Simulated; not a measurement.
The numbers below are computed, except where a source is named.
All-electron atom: U LXXXVIII in [He] 2s2 2p1.

Level of theory: Dirac Kohn-Sham, BLYP, spin-unpolarised, spherical densities, finite nucleus; open shells fill j = l - 1/2 first; Fermi nuclear charge, rms radius 5.8571 fm (a radial shooting solver on a logarithmic mesh with Libxc functionals).

Energy parts (Ry):
part                       energy
total                 -26417.2664
kinetic                35912.1669
electron-nucleus      -62860.4857
Hartree                  755.1322
exchange-correlation    -224.0797

Orbitals (lengths in bohr, moments of r in powers of bohr; r(max) is where P^2 peaks):
orbital,occ.,eigenvalue (Ry),r(max),<r^4>,<r>
1s1/2,2,-9364.645,0.008119,1.931e-07,0.01362
2s1/2,2,-2340.029,0.04760,0.00002291,0.05473
2p1/2,1,-2313.714,0.03369,0.00001261,0.04399
2p3/2,0,-2006.824,0.04219,0.00002305,0.05349

The highest occupied level is 2p1/2 at -31480 eV. The density falls to 0.001 e/bohr^3 at r = 0.23 bohr.

The calculation behind this took 0.03 s of wall time on one thread (processor not recorded).
